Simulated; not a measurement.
A set of 12 reactions (ligand exchange), with CCSD(T)/CBS values in kJ/mol:

```
                                                                                      reaction      ΔE
                               `OB([SiH3])OCF` + `NC(Cl)=[Se]` → `[SiH3]NC(Cl)=[Se]` + `OBOCF`   -79.8
                                                `N[Si](F)(F)Cl` + HCl → `F[Si](F)(Cl)Cl` + NH₃   -20.5
                                                    `C[SiH](N)Br` + HBr → `C[SiH](Br)Br` + NH₃   -37.1
                                    `[F][Sn]([F])([I])[I]` + H–F → `[F][Sn]([F])([F])[I]` + HI    72.4
                                             `C[SiH2][O][ZnH]` + H–F → `[F][ZnH]` + `C[SiH2]O`    -8.1
                                                          `CS[BH][GeH3]` + H₂S → `CSBS` + GeH₄   -68.1
                                                 `[F][AlH][Br]` + CH₃SH → `C[S][AlH][F]` + HBr    55.2
                      `CC[SiH](Cl)Cl` + `[NH2][GeH2][Cl]` → `[Cl][GeH2][NH][SiH](Cl)Cl` + `CC`   -68.1
`[SiH3][CH2][AlH][SiH2]Cl` + `F[Si](S)(Cl)Cl` → `F[Si](Cl)(Cl)S[SiH2]Cl` + `[AlH2][CH2][SiH3]`   -64.0
                                     `BC[SiH2]O` + `CN[SiH2]Cl` → `CN([SiH2]O)[SiH2]Cl` + `BC`   -49.8
                                                   `BB(C)BCl` + `BC(O)O` → `BC(O)OBCl` + `BBC`  -128.0
                             `OB(F)[NH][AlH2]` + `[SiH3][SeH]` → `[AlH2][Se][SiH3]` + `NB(O)F`   -31.3
```

Isolated molecules relaxed with PBE0-D4/def2-TZVP; ΔE leaves out vibrations. CCSD(T)/CBS is the MP2 limit (def2-TZVPP, def2-QZVPP) plus CCSD(T) − MP2 in def2-TZVPP, frozen cores. Small cases extrapolate CCSD(T) itself. Functionals use def2-TZVPP. B3LYP here is the variant with VWN-RPA as its local correlation; programs differ in this. def2 core potentials past Kr. For Br, Ge, I, Se, Sn outer-core shells are correlated without core-valence functions, which leaves a few kJ/mol of doubt a bond. Scalar relativity is left out up to krypton. Each species was taken in one conformer, which may not be the lowest. Close contacts that the SMILES don't draw, and that count in the energies: Cl···Al 2.50 Å in `[SiH3][CH2][AlH][SiH2]Cl`; O···B 1.66 Å in `BC(O)O`; O···B 1.70 Å in `BC(O)OBCl`.

Task: Give the mean, mean absolute and largest difference (level minus CCSD(T)/CBS, kJ/mol) for: PBE-D4, r2SCAN-D4, PBE0-D4, ωB97X-V, B2PLYP, PBE0, B3LYP, HF/def2-TZVPP, MP2/def2-TZVPP, CCSD(T)/def2-TZVPP, HF/def2-QZVPP, MP2/def2-QZVPP, SCS-MP2/def2-QZVPP, CCSD/CBS(def2). (An estimate is asked.)

Result: the program gave:
```csv
level,mean,mean absolute,largest
PBE-D4,2.7,8.9,17.6
r2SCAN-D4,-0.3,5.2,-12.0
PBE0-D4,1.7,5.3,12.4
ωB97X-V,-0.9,4.5,-16.8
B2PLYP,-1.1,4.2,-12.9
PBE0,2.3,6.7,14.2
B3LYP,0.3,6.7,-16.7
HF/def2-TZVPP,-4.7,10.5,-22.6
MP2/def2-TZVPP,-2.2,3.7,-10.1
CCSD(T)/def2-TZVPP,0.4,3.2,-11.9
HF/def2-QZVPP,-5.3,11.4,-23.4
MP2/def2-QZVPP,-2.5,4.6,-10.9
SCS-MP2/def2-QZVPP,-3.0,4.2,-10.4
CCSD/CBS(def2),-0.1,1.4,-2.9
```

The largest T1 diagnostic in the set is 0.018, for `[F][ZnH]` (customary mark 0.02).

CCSD(T)/CBS is a level of theory with its own doubt, and the functionals carry their triple-zeta basis error, so these figures describe this set and don't rank the functionals.

Wall-clock times of runs on species here (2 to 14 atoms): PBE-D4/def2-TZVPP single point (45 runs), 0.2 to 11 s each on 2 to 4 threads, plus one NVIDIA H100 GPU for 3 of the runs; r2SCAN-D4/def2-TZVPP single point (45 runs), 0.45 to 16 s each on 2 to 4 threads, plus one NVIDIA H100 GPU for 3 of the runs; wB97X-V/def2-TZVPP single point (45 runs), 0.4 to 51 s each on 2 to 4 threads, plus one NVIDIA H100 GPU for 3 of the runs; MP2/def2-QZVPP single point (28 runs), 2.8 to 47 s each on 2 to 4 threads, plus one NVIDIA H100 GPU for 4 of the runs; PBE0-D4/def2-TZVP relaxation (45 runs), 0.6 s to 2.7 min each on 2 to 4 threads, plus one NVIDIA H100 GPU for 5 of the runs; PBE0-D4/def2-TZVP vibrational analysis (36 runs), 1.2 s to 4.1 min each on 2 to 4 threads, plus one NVIDIA H100 GPU for 2 of the runs. They ran on various AMD EPYC, Arm Neoverse and Intel Xeon processors (where recorded). Some hosts and some GPUs were shared with other jobs. The program was a development build.
